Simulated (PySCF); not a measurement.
The aim was a calculation of C6H15N, charge +1, doublet, at a GFN2-xTB geometry (a state made from the parent by changing its charge; the spin is typed, not shown lowest) with CCSD/STO-3G (PySCF).

The PySCF input:
```python
from pyscf import gto, scf, cc

mol = gto.M(
    atom='''
C    -1.80130501    1.80164007   -0.21755686
C    -0.37807909    1.45575164   -0.61154771
N     0.17188018    0.25369209   -0.08105402
C    -0.46969837   -0.49782927    0.93582021
C    -1.17405420   -1.75169144    0.37252662
C     1.36671176   -0.24045159   -0.68704506
C     2.36503637   -0.89364577    0.26457200
H    -1.88986674    2.05490821    0.83671901
H    -2.11004005    2.67593324   -0.78474123
H    -1.90462386    1.68027578   -0.25184763
H    -0.29958589    1.41507651   -1.70811778
H     0.28091422    2.28943310   -0.31260215
H     0.27604111   -0.83450141    1.66167980
H    -1.20779993    0.12177877    1.44268188
H    -0.45562756   -2.43376419   -0.07230423
H    -1.91117249   -1.47416436   -0.37547853
H    -1.67932295   -2.26079944    1.18732880
H     1.08945335   -0.99206157   -1.44513313
H     1.84863727    0.58095424   -1.22485663
H     2.01253166   -1.84303755    0.65607984
H     3.28531844   -1.08488057   -0.28018911
H     2.59578693   -0.22590631    1.09185867
''',
    basis='sto-3g',
    charge=1,
    spin=1,
    verbose=4,
)

mf = scf.UHF(mol)
mf.kernel()

mycc = cc.CCSD(mf)
mycc.kernel()
print('E(CCSD) = %.10f' % mycc.e_tot)
```

The log (banner, timings and long lists left out):

```
PySCF version 2.14.0

[INPUT] verbose = 4
[INPUT] num. atoms = 22
[INPUT] num. electrons = 57
[INPUT] charge = 1
[INPUT] spin (= nelec alpha-beta = 2S) = 1
[INPUT] symmetry False subgroup None
[INPUT] Mole.unit = angstrom
[INPUT] Symbol           X                Y                Z      unit          X                Y                Z       unit  Magmom
[...]
nuclear repulsion = 358.801920898389
number of shells = 36
number of NR pGTOs = 150
number of NR cGTOs = 50
basis = sto-3g
ecp = {}

******** <class 'pyscf.scf.uhf.UHF'> ********
method = UHF
initial guess = minao
damping factor = 0
level_shift factor = 0
DIIS = <class 'pyscf.scf.diis.CDIIS'>
diis_start_cycle = 1
diis_space = 8
diis_damp = 0
SCF conv_tol = 1e-09
SCF conv_tol_grad = None
SCF max_cycles = 50
direct_scf = True
direct_scf_tol = 1e-13
number electrons alpha = 29  beta = 28
Set gradient conv threshold to 3.16228e-05
init E= -280.617673653939

cycle= 1 E= -276.512903449189  delta_E=  4.1  |g|= 0.339  |ddm|= 3.88
cycle= 2 E= -276.599625009158  delta_E= -0.0867  |g|= 0.0955  |ddm|= 0.563
cycle= 3 E= -276.60999508531  delta_E= -0.0104  |g|= 0.0426  |ddm|= 0.17
cycle= 4 E= -276.612775831751  delta_E= -0.00278  |g|= 0.0149  |ddm|= 0.0924
cycle= 5 E= -276.613221424822  delta_E= -0.000446  |g|= 0.00585  |ddm|= 0.0378
cycle= 6 E= -276.613279715721  delta_E= -5.83e-05  |g|= 0.00189  |ddm|= 0.0176
cycle= 7 E= -276.613285691014  delta_E= -5.98e-06  |g|= 0.000706  |ddm|= 0.00528
cycle= 8 E= -276.613286764909  delta_E= -1.07e-06  |g|= 0.000199  |ddm|= 0.00264
cycle= 9 E= -276.613286843492  delta_E= -7.86e-08  |g|= 9.29e-05  |ddm|= 0.000602
cycle= 10 E= -276.613286862438  delta_E= -1.89e-08  |g|= 3e-05  |ddm|= 0.000352
cycle= 11 E= -276.613286864295  delta_E= -1.86e-09  |g|= 7.98e-06  |ddm|= 0.000122
cycle= 12 E= -276.613286864414  delta_E= -1.19e-10  |g|= 3.04e-06  |ddm|= 2.49e-05
Extra cycle  E= -276.613286864428  delta_E= -1.43e-11  |g|= 1.93e-06  |ddm|= 5.12e-06
converged SCF energy = -276.613286864428  <S^2> = 0.76502468  2S+1 = 2.0149687

******** <class 'pyscf.cc.uccsd.UCCSD'> ********
CC2 = 0
CCSD nocc = (np.int64(29), np.int64(28)), nmo = (50, 50)
max_cycle = 50
direct = 0
conv_tol = 1e-07
conv_tol_normt = 1e-06
diis_space = 6
diis_start_cycle = 0
diis_start_energy_diff = 1e+09
Init t2, MP2 energy = -0.342979260640526
Init E_corr(UCCSD) = -0.342979260643892
cycle = 1  E_corr(UCCSD) = -0.415442870328283  dE = -0.0724636097  norm(t1,t2) = 0.100259
cycle = 2  E_corr(UCCSD) = -0.438025462068187  dE = -0.0225825917  norm(t1,t2) = 0.0394616
cycle = 3  E_corr(UCCSD) = -0.45235135468093  dE = -0.0143258926  norm(t1,t2) = 0.018635
cycle = 4  E_corr(UCCSD) = -0.45235688268241  dE = -5.52800148e-06  norm(t1,t2) = 0.00448082
cycle = 5  E_corr(UCCSD) = -0.452341403933495  dE = 1.54787489e-05  norm(t1,t2) = 0.00157097
cycle = 6  E_corr(UCCSD) = -0.452351935734552  dE = -1.05318011e-05  norm(t1,t2) = 0.000600618
cycle = 7  E_corr(UCCSD) = -0.452339490086543  dE = 1.2445648e-05  norm(t1,t2) = 0.000191082
cycle = 8  E_corr(UCCSD) = -0.452341599964642  dE = -2.1098781e-06  norm(t1,t2) = 6.58161e-05
cycle = 9  E_corr(UCCSD) = -0.452342514949558  dE = -9.14984916e-07  norm(t1,t2) = 2.86602e-05
cycle = 10  E_corr(UCCSD) = -0.4523429355973  dE = -4.20647741e-07  norm(t1,t2) = 1.15538e-05
cycle = 11  E_corr(UCCSD) = -0.452342450319834  dE = 4.85277466e-07  norm(t1,t2) = 3.83918e-06
cycle = 12  E_corr(UCCSD) = -0.452342080620549  dE = 3.69699285e-07  norm(t1,t2) = 1.81884e-06
cycle = 13  E_corr(UCCSD) = -0.452341949765094  dE = 1.30855455e-07  norm(t1,t2) = 8.67798e-07
cycle = 14  E_corr(UCCSD) = -0.452341955416118  dE = -5.6510247e-09  norm(t1,t2) = 3.72884e-07
UCCSD converged
E(UCCSD) = -277.0656288198445  E_corr = -0.4523419554161183
E(CCSD) = -277.0656288198
```

Problem. Find the mistake and give the fix.

Solution. Atom 10 was placed far too close to atom 1. The run ends without an error, but with the wrong result: -277.06563 Eh against -287.21965 Eh for the correct input (10.15 Eh). Signs: nuclear repulsion 358.80 Eh in place of 341.23 Eh; <S^2> gives no warning (0.765 in both runs). Mend: move it back to a bonding distance.
```diff
     atom='''
-C    -1.80130501    1.80164007   -0.21755686
-C    -0.37807909    1.45575164   -0.61154771
-N     0.17188018    0.25369209   -0.08105402
-C    -0.46969837   -0.49782927    0.93582021
-C    -1.17405420   -1.75169144    0.37252662
-C     1.36671176   -0.24045159   -0.68704506
-C     2.36503637   -0.89364577    0.26457200
-H    -1.88986674    2.05490821    0.83671901
-H    -2.11004005    2.67593324   -0.78474123
-H    -1.90462386    1.68027578   -0.25184763
-H    -0.29958589    1.41507651   -1.70811778
-H     0.28091422    2.28943310   -0.31260215
-H     0.27604111   -0.83450141    1.66167980
-H    -1.20779993    0.12177877    1.44268188
-H    -0.45562756   -2.43376419   -0.07230423
-H    -1.91117249   -1.47416436   -0.37547853
-H    -1.67932295   -2.26079944    1.18732880
-H     1.08945335   -0.99206157   -1.44513313
-H     1.84863727    0.58095424   -1.22485663
-H     2.01253166   -1.84303755    0.65607984
-H     3.28531844   -1.08488057   -0.28018911
-H     2.59578693   -0.22590631    1.09185867
+C    -1.801305    1.801640   -0.217557
+C    -0.378079    1.455752   -0.611548
+N     0.171880    0.253692   -0.081054
+C    -0.469698   -0.497829    0.935820
+C    -1.174054   -1.751691    0.372527
+C     1.366712   -0.240452   -0.687045
+C     2.365036   -0.893646    0.264572
+H    -1.889867    2.054908    0.836719
+H    -2.110040    2.675933   -0.784741
+H    -2.490097    0.992545   -0.446162
+H    -0.299586    1.415077   -1.708118
+H     0.280914    2.289433   -0.312602
+H     0.276041   -0.834501    1.661680
+H    -1.207800    0.121779    1.442682
+H    -0.455628   -2.433764   -0.072304
+H    -1.911172   -1.474164   -0.375479
+H    -1.679323   -2.260799    1.187329
+H     1.089453   -0.992062   -1.445133
+H     1.848637    0.580954   -1.224857
+H     2.012532   -1.843038    0.656080
+H     3.285318   -1.084881   -0.280189
+H     2.595787   -0.225906    1.091859
 ''',
```
